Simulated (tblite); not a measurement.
Parent: `[CH3:1][CH2:2][NH:3][C:4](=[O:5])[C@@H:6]1[CH2:7][CH2:8][SiH2:9]1` with C1–C2–N3–C4 110°, C2–N3–C4–O5 8°, N3–C4–C6–C7 -162°, C4–C6–C7–C8 -125°, C6–C7–C8–Si9 10°, C7–C8–Si9–C6 -8°, C4–C6–Si9–C8 125°, C6H13NOSi.

Computed geometry: GFN2-xTB, gas phase. One conformer each, not checked by frequencies here.

| coordinate of the parent | value |
| --- | --- |
| C1–C2 | 1.526 Å |
| C2–N3 | 1.445 Å |
| N3–C4 | 1.360 Å |
| C4=O5 | 1.216 Å |
| C4–C6 | 1.495 Å |
| C6–C7 | 1.540 Å |
| C7–C8 | 1.543 Å |
| C8–Si9 | 1.906 Å |
| C6–Si9 | 1.931 Å |
| C1–C2–N3 | 111.7° |
| C2–N3–C4 | 122.7° |
| N3–C4–O5 | 122.2° |
| N3–C4–C6 | 114.2° |
| O5–C4–C6 | 123.6° |
| C4–C6–C7 | 114.5° |
| C4–C6–Si9 | 113.1° |
| C7–C6–Si9 | 90.2° |
| C6–C7–C8 | 100.8° |
| C7–C8–Si9 | 91.1° |
| C6–Si9–C8 | 76.5° |

**Question.** In one relative the bonds that all share with the parent change as follows (parent's numbers): C2–N3 -0.003, N3–C4 0.000, C4–O5 0.000, C4–C6 -0.001, C6–C7 +0.001, C7–C8 0.000, C8–Si9 +0.001, C6–Si9 +0.001 Å. Which is it?
A. `[CH3:1][CH2:2][NH:3][C:4](=[O:5])[C:6]1=[CH:7][CH2:8][SiH2:9]1` with C1–C2–N3–C4 -113°, C2–N3–C4–O5 -4°, N3–C4–C6–C7 23°
B. `[CH3:1][NH:2][C:3](=[O:4])[C@H:5]1[CH2:6][CH2:7][SiH2:8]1` with C1–N2–C3–O4 -1°, N2–C3–C5–C6 158°, C3–C5–C6–C7 127°, C5–C6–C7–Si8 -11°, C6–C7–Si8–C5 9°, C3–C5–Si8–C7 -126°
C. `[O:1]=[C:2]([NH:3][CH2:4][SiH3:5])[C@@H:6]1[CH2:7][CH2:8][SiH2:9]1` with O1–C2–N3–C4 1°, C2–N3–C4–Si5 1°, O1–C2–C6–C7 43°, C2–C6–C7–C8 -100°, C6–C7–C8–Si9 -9°, C7–C8–Si9–C6 7°, C2–C6–Si9–C8 107°

**Answer.** B. The changes in all of them (Å):

```
                       SMILES   C2–N3   N3–C4   C4–O5   C4–C6   C6–C7   C7–C8  C8–Si9  C6–Si9
       CNC(=O)[C@H]1CC[SiH2]1  -0.003   0.000   0.000  -0.001  +0.001   0.000  +0.001  +0.001
O=C(NC[SiH3])[C@@H]1CC[SiH2]1  -0.004  -0.028  +0.020  -0.016  +0.005   0.000  -0.002  +0.008
         CCNC(=O)C1=CC[SiH2]1  -0.001  -0.002  +0.003  -0.027  -0.198  -0.041  +0.033  -0.035
```

Atoms are paired thus: CNC(=O)[C@H]1CC[SiH2]1: C2 = C1, N3 = N2, C4 = C3, O5 = O4, C6 = C5, C7 = C6, C8 = C7, Si9 = Si8; O=C(NC[SiH3])[C@@H]1CC[SiH2]1: C2 = C4, N3 = N3, C4 = C2, O5 = O1, C6 = C6, C7 = C7, C8 = C8, Si9 = Si9; CCNC(=O)C1=CC[SiH2]1: C1 = C1, C2 = C2, N3 = N3, C4 = C4, O5 = O5, C6 = C6, C7 = C7, C8 = C8, Si9 = Si9.

Time and hardware: 4 timed runs behind this (GFN2-xTB geometry optimisation; inputs of 19 to 22 atoms) took 0.58 to 2 s of wall time each, on one thread of various Arm Neoverse and Intel Xeon processors. The hosts were shared, so the times are rough.
